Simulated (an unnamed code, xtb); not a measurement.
One start relaxed at several levels (xtb for GFN2-xTB, else the unnamed code in def2-TZVP; the unnamed code runs unrestricted): C3H9SSi (intended: SMILES C[Si](C)(C)[S]), torsions set: C1-Si2-C3-H9 = 60 deg, C1-Si2-C4-H12 = 180 deg.

```xyz
14

C     -1.7209    -0.4056     0.4142
Si     0.0164     0.3639     0.2559
C      0.3581     0.8728    -1.5496
C      1.3451    -0.8618     0.8628
S      0.0948     2.1174     1.4770
H     -1.8217    -1.2651    -0.2401
H     -1.9160    -0.7317     1.4304
H     -2.4922     0.3105     0.1429
H     -0.3674     1.6032    -1.8940
H      1.3460     1.3123    -1.6465
H      0.3052     0.0166    -2.2143
H      2.3349    -0.4276     0.7742
H      1.3300    -1.7787     0.2836
H      1.1878    -1.1263     1.9030
```
Charge 0, spin multiplicity 2.

Bonds are judged by distance (1.2 times the sum of covalent radii, 1.32 for bridging hydrogen, 1.5 where pieces are held stiffly; atoms across a flat four-ring of two O, N, S or halogen bridges, and doubly bridged s-block atoms, are not joined).

The multiplicity alone is fixed; the levels may sit in different spatial states.

| level | first stationary point | lowering from it (kcal/mol) | final structure | point group | C–Si bonds (Å) | S–Si bonds (Å) | C–H bonds (Å) | lowest mode (cm⁻¹) | rough cost (core-s, shared machine) |
|---|---|---|---|---|---|---|---|---|---|
| GFN2-xTB | minimum | 0.0 | same bonds | C3v | 1.907 | 2.139 | 1.085 to 1.086 | 91 | - |
| PBE | minimum | 0.0 | same bonds | Cs | 1.885 to 1.897 | 2.143 | 1.098 to 1.102 | 133 | 800 |
| PBE0 | minimum | 0.0 | same bonds | Cs | ___ | ___ | ___ | ___ | 1000 |

Q: Estimate the withheld PBE0 entries.

A: 
- PBE0, C–Si bonds (Å): 1.871 to 1.877
- PBE0, S–Si bonds (Å): 2.144
- PBE0, C–H bonds (Å): 1.092 to 1.095
- PBE0, lowest mode (cm⁻¹): 125

GFN2-xTB: This xTB method has no spin polarisation; the multiplicity only sets the occupations.
PBE: At the end point <S²> = 0.75.
PBE0: At the end point <S²> = 0.76.
